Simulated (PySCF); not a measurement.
CH$_{3}$NO, triplet, geometry from GFN2-xTB (a higher spin typed on purpose: for a closed-shell molecule this is an excited state).

Here is a job for PySCF.
```python
from pyscf import gto, scf, cc

mol = gto.M(
    atom='''
N    -1.13722207    0.20028280   -0.10649538
C     0.26362244    0.31632769    0.20402162
O     1.11258508   -0.61146689   -0.09803474
H    -1.48720697   -0.66705586    0.29036450
H    -1.66033283    0.98487706    0.26520907
H     0.62567895    1.27396809   -0.24995774
''',
    basis='6-31g*',
    spin=2,
    verbose=4,
)

mf = scf.UHF(mol)
mf.kernel()

mycc = cc.CCSD(mf, frozen=3)
mycc.kernel()
print('E(CCSD) = %.10f' % mycc.e_tot)
mf.analyze()
```

Question: Give the SCF-reference <S^2> at the level CCSD/6-31G* in PySCF.

Answer: 2.013

Question: What SCF-reference HOMO energy does CCSD/6-31G* give?

Answer: -8.47 eV

Question: Predict the SCF-reference dipole moment from CCSD/6-31G*.

Answer: 2.06 D

Question: Predict the total energy from CCSD/6-31G*.

Answer: -169.2499 Eh

Question: What coupled-cluster correlation energy (without the perturbative part) does CCSD/6-31G* give?

Answer: -0.4381 Eh

Question: Give the MP2 correlation energy at the level CCSD/6-31G*.

Answer: -0.4021 Eh

These values belong to the state on which the SCF converged, which isn't shown to be the lowest.
